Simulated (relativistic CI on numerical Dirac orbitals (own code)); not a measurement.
Hs3+: q coefficients and field-shift factors

Computed by Dirac-Coulomb-Breit CI, KLI orbitals optimised for each configuration, valence Slater integrals scaled by 0.85, P86 correlation energy added to each configuration, derivatives by finite differences, QED left out (own radial code, finite nucleus).

CI space (outside the closed core [Rn] 5f14): 6d4 7s, 6d5, 6d3 7s2, 6d4 7p, 6d2 7s2 7p, 6d2 7s 7p2, 6d3 7s 7p, 6d4 8s. Levels of other configurations are missing.

With x = (α/α₀)² − 1 an excitation energy changes as ω = ω₀ + qx; K = 2q/ω₀ is the relative enhancement. Terms are leading LS components, so labels can repeat. The field-shift factor is F = δν/δ⟨r²⟩ for the transition from the lowest level.

Lowest level 6d4 7s 6D_1/2.

| Level | ω₀ (cm⁻¹) | q (cm⁻¹) | F (GHz/fm²) |
| --- | --- | --- | --- |
| 6d5 6S_5/2 | 3449.2 | 126700 | -731 |
| 6d4 7s 6D_3/2 | 7707.3 | 7090 | 27 |
| 6d4 7s 6D_5/2 | 13424.6 | 48340 | -4.51 |
| 6d5 2F_5/2 | 13798.6 | 79680 | -613 |
| 6d5 4P_3/2 | 16544.7 | 53910 | -247 |
| 6d4 7s 6D_7/2 | 16582.8 | 12640 | 29.3 |
| 6d4 7s 6D_1/2 | 17139.6 | 39760 | -150 |
| 6d4 7s 6D_9/2 | 18367.8 | 11760 | 22.6 |
| 6d5 4D_5/2 | 20763.4 | 89290 | -450 |
| 6d5 4G_7/2 | 20886.1 | 116100 | -625 |
| 6d3 7s2 4F_3/2 | 22619.2 | 977.4 | 84.2 |
| 6d4 7s 4H_7/2 | 23861.1 | 37770 | -150 |
| 6d5 4G_11/2 | 24330.1 | 131500 | -714 |
| 6d5 4G_9/2 | 24852.4 | 118900 | -626 |
| 6d5 2D_5/2 | 25357.2 | 67030 | -286 |
| 6d4 7s 4D_1/2 | 26206.5 | 54580 | -218 |
| 6d4 7s 4F_3/2 | 27177.2 | 43510 | -141 |
| 6d4 7s 6D_9/2 | 29611.5 | 31980 | -61.4 |
| 6d4 7s 4F_5/2 | 29627.0 | 24450 | -1.49 |
| 6d5 4D_7/2 | 29899.7 | 59310 | -231 |
| 6d5 4D_1/2 | 30445.9 | 77710 | -379 |
| 6d4 7s 4G_5/2 | 31549.9 | 66520 | -269 |
| 6d5 2G_7/2 | 32467.5 | 85920 | -411 |

For a near-neutral ion this model can misplace configurations by up to about 10,000 cm⁻¹ (more where the count of f electrons changes) and terms by 10 to 25 % of their spread. Rates follow the energies as ν³ (E1, M1) or ν⁵ (E2), so they and the lifetimes can be off by large factors. The fine structure of a lone outer electron comes out too small, for d and f at times inverted, and misplaced configurations move strength between like terms.

Which transition from the lowest level has the largest |K|?

6d5 6S_5/2 at 3449.2 cm⁻¹, K = 73.5.
